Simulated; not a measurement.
Input:

Input:
```yaml
crystal:
  periodic: [false, false, false]
  atoms:
    - {symbol: Al, position_ang: [0.00467997, 0.00023648, -0.00614530]}
    - {symbol: Br, position_ang: [-0.16689190, 1.83872402, -1.42034484]}
    - {symbol: Br, position_ang: [0.16680051, -1.84548445, 1.39931637]}
basis:
  gaussian:
    orbitals: def2-TZVP
hamiltonian:
  xc: b3lyp
  dispersion: d3bj
magnetization: {spin_polarized: true, initial_magnetization: 1}
relax: {f_tol: 0.002, max_steps: 150}
```

Q: What final total energy does it print?

A: -5390.93046 Eh (B3LYP-D3(BJ)/def2-TZVP). The basis has 133 functions.
